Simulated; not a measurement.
Species: Lv I. Configuration: [Rn] 5f14 6d10 7s1.75 7p4 7d0.25 (fractional occupations, a model configuration). Method: non-relativistic Kohn-Sham, exchange-only LDA, spin-polarised, spherical densities, point nucleus; open shells are filled with parallel spins first (spin-orbit coupling, left out, can overturn this in heavy ions); relativity is left out, which matters for an element this heavy; computed with a radial shooting solver on a logarithmic mesh with Libxc functionals.

Normalised radial functions P(r) = r R(r), r in bohr:

r	6d up	6d down	7p up
0.001981	0.0001	0.0001	0.0023
0.002908	0.0003	0.0003	0.0046
0.00427	0.0009	0.0009	0.0092
0.006219	0.0026	0.0026	0.0174
0.00913	0.0074	0.0075	0.0313
0.0133	0.0196	0.0197	0.0511
0.01952	0.0487	0.0490	0.0726
0.02843	0.1063	0.1069	0.0786
0.04174	0.1981	0.1992	0.0414
0.06129	0.2749	0.2764	-0.0471
0.08926	0.2050	0.2061	-0.1093
0.131	-0.1077	-0.1083	-0.0195
0.1909	-0.3718	-0.3739	0.1389
0.2802	-0.0637	-0.0640	0.0391
0.4114	0.5042	0.5071	-0.2009
0.5992	0.2295	0.2305	-0.0134
0.8797	-0.6878	-0.6920	0.3114
1.281	-0.9978	-1.0020	0.0730
1.881	-0.5964	-0.5920	-0.4644
2.762	-0.1811	-0.1736	-0.6550
4.022	-0.0270	-0.0249	-0.4393
5.905	-0.0014	-0.0013	-0.1558
8.6	0.0000	0.0000	-0.0280
12.63	0.0000	0.0000	-0.0020
18.39	0.0000	0.0000	0.0000
27	0.0000	0.0000	0.0000
39.64	0.0000	0.0000	0.0000
57.73	0.0000	0.0000	0.0000

6d up: eigenvalue -34.135 eV, 3 radial nodes at r = 0.117, 0.291, 0.662 bohr, <r> = 1.37 bohr, 90 % of the charge inside 1.99 bohr. 6d down: eigenvalue -33.839 eV, 3 radial nodes at r = 0.117, 0.291, 0.662 bohr, <r> = 1.36 bohr, 90 % of the charge inside 1.97 bohr. 7p up: eigenvalue -6.424 eV, 5 radial nodes at r = 0.0509, 0.137, 0.296, 0.607, 1.35 bohr, <r> = 3.10 bohr, 90 % of the charge inside 4.55 bohr.

The run behind this took 0.36 s of wall time on one thread (processor not recorded).
